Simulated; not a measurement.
Ar3+, 15 electrons, occupied as [Ne] 3s2 3p3 (the NIST ground configuration). Method: scalar-relativistic Kohn-Sham, SCAN, spin-polarised, spherical densities, finite nucleus; open shells are filled with parallel spins first; meta-GGA in the generalised Kohn-Sham scheme; Fermi nuclear charge, rms radius 3.4274 fm; computed with a radial shooting solver on a logarithmic mesh with Libxc functionals.

Normalised radial functions P(r) = r R(r), r in bohr:

r           2s up  2p down    3s up
0.004009   0.1627   0.0031   0.0580
0.005097   0.2023   0.0049   0.0721
0.006531   0.2519   0.0078   0.0897
0.008303   0.3092   0.0123   0.1101
0.01056    0.3760   0.0194   0.1339
0.01342    0.4517   0.0304   0.1609
0.01706    0.5343   0.0474   0.1902
0.02186    0.6217   0.0742   0.2211
0.02779    0.6997   0.1135   0.2485
0.03533    0.7577   0.1712   0.2684
0.04491    0.7767   0.2540   0.2739
0.05709    0.7324   0.3690   0.2560
0.07316    0.5923   0.5281   0.2027
0.093      0.3434   0.7224   0.1095
0.1182    -0.0245   0.9511  -0.0265
0.1503    -0.4847   1.1924  -0.1929
0.1911    -0.9729   1.4096  -0.3598
0.2448    -1.3989   1.5551  -0.4809
0.3113    -1.6163   1.5652  -0.4862
0.3957    -1.5719   1.4175  -0.3361
0.503     -1.2825   1.1297  -0.0306
0.6395    -0.8622   0.7700   0.3732
0.8129    -0.4629   0.4336   0.7530
1.042     -0.1886   0.1880   0.9736
1.324     -0.0576   0.0640   0.9362
1.684     -0.0118   0.0153   0.6952
2.14      -0.0015   0.0024   0.3923
2.721     -0.0001   0.0002   0.1597
3.486     0.0000   0.0000   0.0416
4.432     0.0000   0.0000   0.0069
5.634     0.0000   0.0000   0.0006

2s up: eigenvalue -350.87 eV, 1 radial node at r = 0.117 bohr, <r> = 0.412 bohr, 90 % of the charge inside 0.642 bohr. 2p down: eigenvalue -280.79 eV, 0 radial nodes, <r> = 0.375 bohr, 90 % of the charge inside 0.620 bohr. 3s up: eigenvalue -69.022 eV, 2 radial nodes at r = 0.113, 0.513 bohr, <r> = 1.29 bohr, 90 % of the charge inside 1.91 bohr.

Empty levels of this run are not shown, since the potential may be unsettled where no density lies.

The calculation behind this needed 0.37 s of wall time on one thread of Arm Neoverse N1. The host was shared, so the time is rough.
